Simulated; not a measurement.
Values are calculated unless marked as measured or tabulated.
Neutral flerovium, configuration [Rn] 5f14 6d10 7s2 7p2 (a chosen configuration; the ground configuration is not known). Code: a radial shooting solver on a logarithmic mesh with Libxc functionals. Model: scalar-relativistic Kohn-Sham, SCAN, spin-polarised, spherical densities, finite nucleus; open shells are filled with parallel spins first (spin-orbit coupling, left out, can overturn this in heavy ions); meta-GGA in the generalised Kohn-Sham scheme; Fermi nuclear charge, rms radius 6.1 fm (estimated from 0.836 A^(1/3) + 0.57 fm).

Radial electron density D(r) = 4 pi r^2 rho(r):

```
   r/bohr * D(r) (the largest magnitude, 241, reaches the edge; | marks zero)
0.0008416 |              *
0.0009876 |                *
 0.001159 |                   *
 0.001371 |                      *
 0.001609 |                         *
 0.001888 |                            *
 0.002216 |                               *
 0.002621 |                                  *
 0.003076 |                                     *
 0.003609 |                                       *
 0.004236 |                                        *
 0.005011 |                                         *
  0.00588 |                                        *
   0.0069 |                                       *
 0.008097 |                                     *
 0.009579 |                                   *
  0.01124 |                                  *
  0.01319 |                                  *
  0.01548 |                                    *
  0.01817 |                                         *
  0.02149 |                                               *
  0.02522 |                                                    *
  0.02959 |                                                      *
  0.03473 |                                                    *
  0.04108 |                                                *
  0.04821 |                                           *
  0.05657 |                                           *
  0.06639 |                                              *
  0.07853 |                                                    *
  0.09216 |                                                      *
   0.1082 |                                                *
   0.1269 |                                        *
   0.1501 |                                     *
   0.1762 |                                       *
   0.2068 |                                          *
   0.2426 |                                      *
    0.287 |                           *
   0.3368 |                   *
   0.3953 |                 *
   0.4638 |                 *
   0.5443 |                *
   0.6439 |             *
   0.7556 |         *
   0.8867 |      *
    1.041 |     *
    1.231 |   *
    1.445 |  *
    1.695 | *
    1.989 |*
    2.353 |*
    2.762 *
    3.241 *
    3.803 *
    4.499 *
    5.279 *
    6.195 *
     7.27 *
      8.6 *
    10.09 *
    11.84 *
```

D(r) has 5 maxima, at r = 0.00493, 0.0301, 0.0885, 0.207, 0.475 bohr, and minima at 0.0118, 0.0535, 0.150, 0.392 bohr, inside which lie 1.77, 10.43, 30.25, 62.86 electrons.

The calculation behind this took 0.33 s of wall time on one thread of AMD EPYC 7R43. The host was shared, so the time is rough.
